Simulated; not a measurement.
Reactions of `O[SiH]1[CH2][AlH]1`.

Program: an electronic-structure code. Geometries: PBE0-D4/def2-TZVP. ΔE: electronic, gas phase. CBS: MP2 limit from def2 TZ/QZ plus the TZ coupled-cluster correction, frozen cores. This one scheme is used for every species. Functionals use def2-TZVPP. B3LYP here is the variant with VWN-RPA as its local correlation; programs differ in this. Elements past krypton have def2 core potentials. For Ge, Nb outer-core shells are correlated without core-valence functions, which leaves a few kJ/mol of doubt a bond. Scalar relativity is left out up to krypton. One conformer a species, not always the lowest. Close contacts that the SMILES don't draw, and that count in the energies: Cl···Al 2.50 Å in `[CH3][Al]([CH3])[CH2]Cl`; Cl···Al 2.60 Å in `[CH3][Al]([OH])[CH2]Cl`.

| reaction | B3LYP-D4 (kJ/mol) | CCSD(T)/CBS(def2) (kJ/mol) |
| --- | --- | --- |
| `O[SiH]1[CH2][AlH]1` + `[F][GeH2][SiH2][SiH3]` → `[SiH3][SiH2][SiH]1[CH2][AlH]1` + `[OH][GeH2][F]` | 41 | 36 |
| `O[SiH]1[CH2][AlH]1` + `[CH3][Al]([CH3])[CH2]Cl` → `C[SiH]1[CH2][AlH]1` + `[CH3][Al]([OH])[CH2]Cl` | -50 | -50 |
| `O[SiH]1[CH2][AlH]1` + `C[SiH3]` → `C[SiH2][SiH]1[CH2][AlH]1` + H₂O | 70 | 65 |
| `O[SiH]1[CH2][AlH]1` + `[O]=[Nb]([OH])([Cl])[Cl]` → `Cl[SiH]1[CH2][AlH]1` + `[O]=[Nb]([OH])([OH])[Cl]` | 9 | 11 |

Largest T1 diagnostic: 0.022, for `[O]=[Nb]([OH])([OH])[Cl]`.

Wall-clock times of runs on species here (3 to 14 atoms): PBE0-D4/def2-TZVPP single point (13 runs), 0.2 to 5 s each; PBE0-D4/def2-TZVP vibrational analysis (8 runs), 0.8 s to 2.4 min each. They ran on 2 to 4 threads of various AMD EPYC, Arm Neoverse and Intel Xeon processors (where recorded). Some hosts were shared, so the times are rough. The program was a development build.
